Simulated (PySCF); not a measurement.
Zero-point energy (kcal/mol) of eight halogen compounds: PBE-D3(BJ) beside B3LYP-D3(BJ), computed with PySCF for isolated molecules in the bases named; differences from unrounded values. The eight are the first of their class met in an unordered collection, after screening for sound electronic states; none was chosen by its value. Each level has its own optimised geometry.

```csv
molecule,basis,B3LYP-D3(BJ),PBE-D3(BJ),difference
"CH3F, SMILES CF",def2-TZVP,24.55,(withheld),(withheld)
"bromine (Br2), SMILES BrBr",def2-TZVP,0.45,0.45,0.00
"(1S)-2,2-difluorocyclopropan-1-ol (C₃H₄F₂O), SMILES [C@@H]1(O)C(F)(C1)F",def2-SVP,43.63,(withheld),(withheld)
"C₄H₇FO, SMILES C(=C/F)/OCC",def2-SVP,66.39,64.54,-1.85
"C4H7FO, SMILES C[C@@]1(O)C[C@H]1F",def2-SVP,66.11,64.26,-1.84
"C₅H₇FO, SMILES O1/C(=C\F)[C@H](C1)C",def2-SVP,70.24,68.31,-1.93
"C4H2Cl3F, SMILES C(Cl)(F)(Cl)C(=C=C)Cl",def2-SVP,30.40,(withheld),(withheld)
"C₅H₇FO, SMILES C=C1C[C@@](C)(F)O1",def2-SVP,69.54,67.61,-1.93
```

Task: Some entries are withheld; supply them. (The exact figures need the calculation; the answer reports its results.)

Result: 
- CH3F, SMILES CF, PBE-D3(BJ): 23.85
- CH3F, SMILES CF, difference: -0.70
- (1S)-2,2-difluorocyclopropan-1-ol (C₃H₄F₂O), SMILES [C@@H]1(O)C(F)(C1)F, PBE-D3(BJ): 42.43
- (1S)-2,2-difluorocyclopropan-1-ol (C₃H₄F₂O), SMILES [C@@H]1(O)C(F)(C1)F, difference: -1.21
- C4H2Cl3F, SMILES C(Cl)(F)(Cl)C(=C=C)Cl, PBE-D3(BJ): 29.48
- C4H2Cl3F, SMILES C(Cl)(F)(Cl)C(=C=C)Cl, difference: -0.93

PBE-D3(BJ) lies below B3LYP-D3(BJ) in 7 and above it in 0 of the eight; the mean signed difference is -1.30 and the largest -1.93 kcal/mol.
